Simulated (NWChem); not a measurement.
|  | SMILES | formula | geometry optimised at |
|---|---|---|---|
| A | [F][Mg][F] | MgF2 | B3LYP/6-31G* (spherical d) |
| B | NB(O)O | BNH4O2 | B3LYP/6-31G* (spherical d) |
| C | CN([Si]O)C | C2H7NOSi, singlet | PBE0/def2-SVP |
| D | [PbH2] | PbH2, singlet | PBE0/def2-SVP |

Rank by static isotropic polarisability, lowest first, as NWChem gives it at PBE0/def2-SVPD; def2 core potentials past Kr. Flexible species stand in one conformer each, which need not be the lowest.

A (17.2 bohr³), B (32.5 bohr³), D (50.7 bohr³), C (69.8 bohr³)
